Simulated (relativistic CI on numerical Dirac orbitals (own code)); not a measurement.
**Slater and spin-orbit integrals, Rg53+**

Calculated at this level of theory: Dirac-Coulomb-Breit CI, separate exchange-only KLI orbitals for each configuration, model QED (radiative potential, 1s self-energy scaled to tabulated hydrogen-like ionisation energies up to Z = 110 and extrapolated), unscaled Slater integrals (own radial code, finite nucleus).

Slater integrals F^k, G^k are unscaled and averaged over j, outside the closed core [Ar] 3d10; ζ comes from projecting the Hamiltonian with its Breit term on Σ l·s of the shell.

- 4s2 4p6 4d10 4f12: F^2(4f,4f) = 439090, F^4(4f,4f) = 287440, F^6(4f,4f) = 210610, ζ(4f) = 84540 cm⁻¹; <r>(4f) = 0.2412, <r^2>(4f) = 0.06626 (bohr units).
- 4s2 4p6 4d9 4f13: ζ(4d) = 401190, F^2(4d,4f) = 387960, F^4(4d,4f) = 251550, G^1(4d,4f) = 393070, G^3(4d,4f) = 271790, G^5(4d,4f) = 199880, ζ(4f) = 84095 cm⁻¹; <r>(4d) = 0.2586, <r^2>(4d) = 0.0767, <r>(4f) = 0.2415, <r^2>(4f) = 0.0664 (bohr units).
- 4s2 4p6 4d10 4f11 5s: F^2(4f,4f) = 441390, F^4(4f,4f) = 289040, F^6(4f,4f) = 211810, ζ(4f) = 85558, G^3(4f,5s) = 64563 cm⁻¹; <r>(4f) = 0.2401, <r^2>(4f) = 0.06566, <r>(5s) = 0.4157, <r^2>(5s) = 0.1933 (bohr units).

Averages of the first 10 configurations, taken without configuration mixing, which lowers the lowest level and can move excited configurations by several eV; other configurations of the list can lie among them:

```csv
Configuration,Parity,States,Average energy above the lowest level (eV)
4s2 4p6 4d10 4f12,even,91,36.0
4s2 4p6 4d9 4f13,odd,140,583.0
4s2 4p6 4d10 4f11 5s,odd,728,497.8
4s2 4p6 4d8 4f14,even,45,1134.2
4s2 4p6 4d10 4f10 5s2,even,1001,977.0
4s2 4p5 4d10 4f13,even,84,1276.9
4s2 4p6 4d10 4f11 5p,even,2184,796.1
4s2 4p6 4d10 4f10 5s 5p,odd,12012,1270.8
4s2 4p6 4d9 4f12 5s,even,1820,1040.5
4s2 4p4 4d10 4f14,even,15,2519.2
```

Cost: the calculation behind this took 2.2 s of wall time on one thread (processor not recorded).
